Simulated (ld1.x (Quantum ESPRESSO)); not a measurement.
**PBEsol PAW dataset for N (Z = 7), scalar-relativistic all-electron reference.**

| Quantity | Value |
| --- | --- |
| Element | N |
| Generator | ld1.x (Quantum ESPRESSO) 7.5 |
| Type | PAW |
| Functional | PBEsol |
| Relativity | scalar-relativistic |
| Frozen core | none |
| Valence charge | 7 |
| Reference configuration | 1s2 2s1 2p4 |
| Partial waves | 1s (bound): rcut 0.35, rcutus 0.40 bohr; 2s (bound): rcut 0.35, rcutus 0.40 bohr; 2p (bound): rcut 1.80, rcutus 2.05 bohr; 2p channel at 1.85 Ry: rcut 1.80, rcutus 2.05 bohr |
| Local potential | all-electron potential smoothed inside 0.45 bohr (lloc = -1) |
| Core correction | none |
| Augmentation charge | BG, radius 0.30 bohr |

All-electron outer shells of the reference configuration (PBEsol, scalar-relativistic, ld1.x):

| shell | level (eV) | outermost node (bohr) | outermost maximum (bohr) |
| --- | --- | --- | --- |
| 1s | -383.89 | – | 0.15 |
| 2s | -18.91 | 0.32 | 1.02 |
| 2p | -7.46 | – | 0.97 |

What the tests gave:

* Largest excitation error: +6283 meV (all-electron minus pseudo) for 1s2 2s2 2p0, out of 7 test configurations
* Lowest eigenvalue of the overlap operator: -1840.13 (p channel); it is negative, so in a basis up to 400 Ry S is not positive definite and the file is unfit for use

A Bessel basis up to 400 Ry misses an occupied level by 0.02 Ry, so cutoffs and ghosts were not judged. Its overlap operator is not positive definite in a basis up to 400 Ry (lowest eigenvalue p -1840.13), so the file is unfit for use: the generalised eigenproblem breaks down once the basis is large enough, and its test numbers describe a broken file.

Generation and tests took about 3.1 s on one core of a shared server CPU.
